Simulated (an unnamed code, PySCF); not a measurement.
Gas-phase reaction (SMILES): FC(F)(F)C(F)(F)F [1,1,1,2,2,2-hexafluoroethane] + 6 C (CH4) → CC (C2H6) [ethane] + 6 CF (CH3F); bond separation energy.

Structures are relaxed separately at B3LYP-D3(BJ)/def2-TZVP in the unnamed code, one conformer each, not searched for the lowest. Correlated levels leave the core frozen unless marked. No spin-orbit coupling. Non-relativistic. Basis-set limits of correlation are two-point, X^-3; Hartree-Fock from the larger set. [CCSD(T)-MP2]/basis is that difference in the basis named. Thermal terms are rigid-rotor harmonic-oscillator values from B3LYP-D3(BJ) frequencies (unnamed code or PySCF) at 298.15 K and 1 atm. 1 Eh = 627.5095 kcal/mol.

```csv
species,"E, RI-MP2/CBS(cc-pVTZ,cc-pVQZ)+[CCSD(T)-MP2]/cc-pVTZ (unnamed code) (Eh)","E, PBE0-D4/def2-TZVPD (unnamed code + dftd4) (Eh)",H - E (Eh)
FC(F)(F)C(F)(F)F,-674.83717,-674.94068,0.03669
C (CH4),-40.46125,-40.47492,0.04840
CC (C2H6),-79.71807,-79.75255,0.07887
CF (CH3F),-139.63110,-139.65620,0.04297
```

Q: Work out ΔE and ΔH at 298.15 K at the first level, then ΔH at the second.

A: 
1. ΔE = [(-79.71807) + 6×(-139.63110)] - [(-674.83717) + 6×(-40.46125)] = 0.10000 Eh = 62.8 kcal/mol at RI-MP2/CBS(cc-pVTZ,cc-pVQZ)+[CCSD(T)-MP2]/cc-pVTZ.
2. The terms H - E add up to 0.00960 Eh, so ΔH = (0.10000 + (0.00960))×627.5095 = 68.8 kcal/mol.
3. At PBE0-D4/def2-TZVPD the same steps give ΔE = 63.0 and ΔH = 69.1 kcal/mol, a shift of +0.3 from the first level.
4. Tabulated enthalpies of formation (FC(F)(F)C(F)(F)F -322.8 kcal/mol, ATcT 1.112; C (CH4) -17.8 kcal/mol, ATcT 1.112; CC (C2H6) -20.0 kcal/mol, ATcT 1.112; CF (CH3F) -56.5 kcal/mol, ATcT 1.112) give ΔH = 70.6, so the errors are -1.8 and -1.5 kcal/mol; the tables hold anharmonic motion, scalar relativity, and any other conformers, which both levels lack, and core correlation, which the frozen-core level lacks.
